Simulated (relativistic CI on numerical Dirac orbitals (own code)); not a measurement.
# Cn³⁺: what numerical and physical settings do to a radial Dirac CI calculation

Reference input:

```
atom Cn  Z=112  charge=3  electrons=109
nucleus A=285  rms_radius_fm=6.0716
hamiltonian dirac-coulomb  breit=on  qed=on  c_scale=1
orbitals kli  potential=per-configuration
slater_scale 1
correlation none
mixing on
grid step=0.0125 r_max=80.9
scf mixing=0.4 start=green max_iterations=150 tolerance=2e-08 node_fill=0.05
configurations
  [Rn] 5f14 6d7 7s2
  [Rn] 5f14 6d8 7s
  [Rn] 5f14 6d9
  [Rn] 5f14 6d8 7p
  [Rn] 5f14 6d7 7s 7p
end
```

Computed lowest total energy -47189.21286 Ha, first excitation 2900.1 cm⁻¹, 64 SCF steps. Runs with settings changed; * marks those that are bad on purpose:

```csv
Changed,Outcome,Lowest level,ΔE (Ha),First excitation (cm⁻¹),SCF steps,Message
"end of the grid at 56.63 bohr, grid step 0.04, nuclear radius 6.6787 fm",converged,6d9 2D_5/2,18.4,3081.3,63,
end of the grid at 121.35 bohr,converged,6d9 2D_5/2,2.91e-11,2900.1,64,
"end of the grid at 56.63 bohr, grid step 0.008",converged,6d9 2D_5/2,-0.000244,2900.1,63,
SCF tolerance 1e-05,converged,6d9 2D_5/2,1.02e-06,2899.9,53,
nuclear radius 6071.5859 fm *,converged,6d9 2D_5/2,27800,3282.5,60,
SCF mixing 2.5 *,converged,6d9 2D_5/2,4.37e-10,2900.1,134,
```

With so few configurations and no correlation the model can put configurations in the wrong order.
